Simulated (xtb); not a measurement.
C6H5CuO, triplet, at a GFN2-xTB geometry of the parent state (such geometries of metal compounds can be far from the true shape) (another spin typed on purpose, not shown lowest); GFN1-xTB (xtb 6.7.1).

Here is a job for xtb.
```
$ xtb mol.xyz --gfn 1 --chrg 0 --uhf 2 --json

# file mol.xyz
13

Cu     0.18570993     0.08131519     0.31045826
C     -1.69158748    -0.52365510    -0.52738324
C     -0.70150524    -1.47033567    -0.87167620
C      0.28648960    -0.81046375    -1.63550854
C     -0.09297826     0.54404009    -1.76328993
C     -1.31549713     0.72129759    -1.07843083
H     -2.61114127    -0.73229888    -0.00827553
H     -0.73605161    -2.52519129    -0.66032254
H      1.13508477    -1.27547793    -2.10692370
H      0.41642099     1.28977982    -2.34892538
H     -1.89887404     1.62548294    -1.05188948
O      1.63071372     0.71402643     2.72612537
C      1.05895574     0.46367574     1.77029609
```

The log (banner, timings and long lists left out):

```
   ID    Z sym.   atoms
    1   29 Cu     1
    2    6 C      2-6, 13
    3    1 H      7-11
    4    8 O      12

           -------------------------------------------------
          |                Calculation Setup                |
           -------------------------------------------------

molecular fragmentation (1/2 indicates fragments):
1111111111122
# atoms in fragment 1/2:    11     2
 fragment masses (1/2) :      128.64       28.01
CMA distance (Bohr)    :   6.229
constraining FC (au)   :  0.0500

           -------------------------------------------------
          |                 G F N 1 - x T B                 |
           -------------------------------------------------

          ...................................................
          :                      SETUP                      :
          :.................................................:
          :  # basis functions                  48          :
          :  # atomic orbitals                  47          :
          :  # shells                           27          :
          :  # electrons                        46          :
          :  # halogen bonds                     0          :
          :  max. iterations                   250          :
          :  Hamiltonian                  GFN1-xTB          :
          :  restarted?                      false          :
          :  GBSA solvation                  false          :
          :  PC potential                    false          :
          :  electronic temp.          300.0000000     K    :
          :  accuracy                    1.0000000          :
          :  -> integral cutoff          0.2500000E+02      :
          :  -> integral neglect         0.1000000E-07      :
          :  -> SCF convergence          0.1000000E-05 Eh   :
          :  -> wf. convergence          0.2000000E-04 e    :
          :  Broyden damping             0.4000000          :
          :  net charge                          0          :
          :  unpaired electrons                  2          :
          ...................................................

 iter      E             dE          RMSdq      gap      omega  full diag
   1    -24.6482050 -0.246482E+02  0.102E+01    0.00       0.0  T
   2    -24.6737665 -0.255614E-01  0.621E+00    0.00       1.0  T
   3    -24.6725729  0.119356E-02  0.594E-01    0.00       1.0  T
   4    -24.6752759 -0.270298E-02  0.114E-01    0.00       1.0  T
   5    -24.6753608 -0.849082E-04  0.258E-02    0.00       1.1  T
   6    -24.6753688 -0.795694E-05  0.539E-03    0.00       5.1  T
   7    -24.6753688 -0.528569E-07  0.173E-03    0.00      16.0  T
   8    -24.6753688 -0.207252E-07  0.924E-04    0.00      30.0  T
   9    -24.6753688 -0.184905E-08  0.336E-06    0.00    8253.0  T
  10    -24.6753688  0.426326E-13  0.229E-06    0.00   12088.4  T

   *** convergence criteria satisfied after 10 iterations ***

 transition dipole moment (au) for excitation:          23          24
     X       Y       Z
  -0.0716  -0.0314  -0.1197  total (au/Debye):    0.143   0.363
 dE (eV)             :    4.925
 oscillator strength :  0.34889E-02

         :::::::::::::::::::::::::::::::::::::::::::::::::::::
         ::                     SUMMARY                     ::
         :::::::::::::::::::::::::::::::::::::::::::::::::::::
         :: total energy             -24.355290668849 Eh    ::
         :: gradient norm              0.159960433600 Eh/a0 ::
         :: HOMO-LUMO gap              0.000000003381 eV    ::
         ::.................................................::
         :: SCC energy               -24.675368833154 Eh    ::
         :: -> electrostatic           0.036962398259 Eh    ::
         :: repulsion energy           0.325588353396 Eh    ::
         :: dispersion energy         -0.005510189092 Eh    ::
         :: halogen bond corr.         0.000000000000 Eh    ::
         :: add. restraining           0.000000000000 Eh    ::
[...]
        22        1.5004           -0.4159712             -11.3192
        23        1.5004           -0.4159712             -11.3192
        24        0.5000           -0.2349773              -6.3941 (HOMO)
        25        0.5000           -0.2349773              -6.3941 (LUMO)
        26        0.0000           -0.2216341              -6.0310
        27        0.0000           -0.2216341              -6.0310
        28                         -0.1234468              -3.3592
        29                         -0.1234468              -3.3592
        30                         -0.1163043              -3.1648
        31                         -0.1013743              -2.7585
        32                         -0.1013743              -2.7585
        33                          0.0564781               1.5368
        34                          0.0564781               1.5368
        35                          0.1213173               3.3012
       ...                                ...                  ...
        47                          1.4634278              39.8219
      -------------------------------------------------------------
                  HL-Gap            0.0000000 Eh            0.0000 eV
             Fermi-level           -0.3254736 Eh           -8.8566 eV

  Mulliken/CM5 charges         n(s)   n(p)   n(d)
     1Cu    0.24308  0.47201   0.576  0.843  9.337
     2C    -0.04414 -0.12881   1.064  2.980  0.000
     3C    -0.04414 -0.12881   1.064  2.980  0.000
     4C    -0.04414 -0.12881   1.064  2.980  0.000
     5C    -0.04414 -0.12881   1.064  2.980  0.000
     6C    -0.04414 -0.12881   1.064  2.980  0.000
     7H     0.04809  0.10390   0.952  0.000  0.000
     8H     0.04809  0.10390   0.952  0.000  0.000
     9H     0.04809  0.10390   0.952  0.000  0.000
    10H     0.04809  0.10390   0.952  0.000  0.000
    11H     0.04809  0.10390   0.952  0.000  0.000
    12O    -0.40068 -0.45034   1.722  4.679  0.000
    13C     0.13784  0.10290   1.163  2.699  0.000

Wiberg/Mayer (AO) data.
largest (>0.10) Wiberg bond orders for each atom

 ---------------------------------------------------------------------------
     #   Z sym  total        # sym  WBO       # sym  WBO       # sym  WBO
 ---------------------------------------------------------------------------
     1  29 Cu   2.320 --    13 C    1.050     2 C    0.236     4 C    0.236
                             5 C    0.236     6 C    0.236     3 C    0.236
     2   6 C    3.889 --     3 C    1.301     6 C    1.301     7 H    0.967
                             1 Cu   0.236
     3   6 C    3.889 --     2 C    1.301     4 C    1.301     8 H    0.967
                             1 Cu   0.236
     4   6 C    3.889 --     5 C    1.301     3 C    1.301     9 H    0.967
                             1 Cu   0.236
     5   6 C    3.889 --     6 C    1.301     4 C    1.301    10 H    0.967
                             1 Cu   0.236
     6   6 C    3.889 --     5 C    1.301     2 C    1.301    11 H    0.967
                             1 Cu   0.236
     7   1 H    0.998 --     2 C    0.967
     8   1 H    0.998 --     3 C    0.967
     9   1 H    0.998 --     4 C    0.967
    10   1 H    0.998 --     5 C    0.967
    11   1 H    0.998 --     6 C    0.967
    12   8 O    1.979 --    13 C    1.923
    13   6 C    2.996 --    12 O    1.923     1 Cu   1.050
 ---------------------------------------------------------------------------

Topologies differ in total number of bonds
Writing topology from bond orders to xtbtopo.mol

 dipole moment from electron density (au)
     X       Y       Z
  -1.2789  -0.5600  -2.1379  total (Debye):    6.490

           -------------------------------------------------
          | TOTAL ENERGY              -24.355290668849 Eh   |
          | GRADIENT NORM               0.159960433600 Eh/α |
          | HOMO-LUMO GAP               0.000000003381 eV   |
           -------------------------------------------------

normal termination of xtb
```
